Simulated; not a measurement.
Program: an electronic-structure code.

Input file:

```yaml
crystal:
  periodic: [false, false, false]
  atoms:
    - { symbol: Si, position_ang: [-0.251415, -0.428753, 0.096153] }
    - { symbol: Si, position_ang: [-0.053253, -0.13061, 2.410753] }
    - { symbol: H, position_ang: [-1.365076, 0.325835, 2.987017] }
    - { symbol: H, position_ang: [0.312979, -1.439476, 3.055553] }
    - { symbol: H, position_ang: [1.007675, 0.880429, 2.738925] }
    - { symbol: O, position_ang: [1.134669, -1.081954, -0.609789] }
    - { symbol: Si, position_ang: [2.754259, -1.188644, -1.098567] }
    - { symbol: H, position_ang: [2.971166, -2.533291, -1.732955] }
    - { symbol: H, position_ang: [3.074004, -0.109186, -2.098194] }
    - { symbol: H, position_ang: [3.67058, -1.045483, 0.088092] }
    - { symbol: O, position_ang: [-0.522283, 1.181492, -0.454967] }
    - { symbol: H, position_ang: [-0.773733, 1.382268, -1.370028] }
    - { symbol: "N", position_ang: [-1.499474, -1.538773, -0.415251] }
    - { symbol: H, position_ang: [-2.458659, -1.491095, -0.114876] }
    - { symbol: H, position_ang: [-1.277639, -2.294958, -1.042867] }
basis:
  gaussian: { orbitals: "6-31G" }
hamiltonian:
  xc: pbe0
md:
  timestep: -0.5
  n_steps: 25
  ensemble: nvt_nose_hoover
  temperature: 300.0
  initial_velocities: maxwell_boltzmann
  seed: 994764
```

Command:

```bash
$ dft run input.yaml --threads 1 --pin off --max-ram 2048MiB --backend cpu --events-out ev --progress --plain --runs-dir out
```

What happens when this is run?

The program refused the input.

```
Error: invalid value for `md.timestep`: must be finite and > 0; got -0.5 fs
```

Cost: the PBE0/6-31G dynamics run behind this (15 atoms in its input) lasted 0.03 s of wall time on one thread of Arm Neoverse V1. The host was shared with other jobs. The program was a development build.
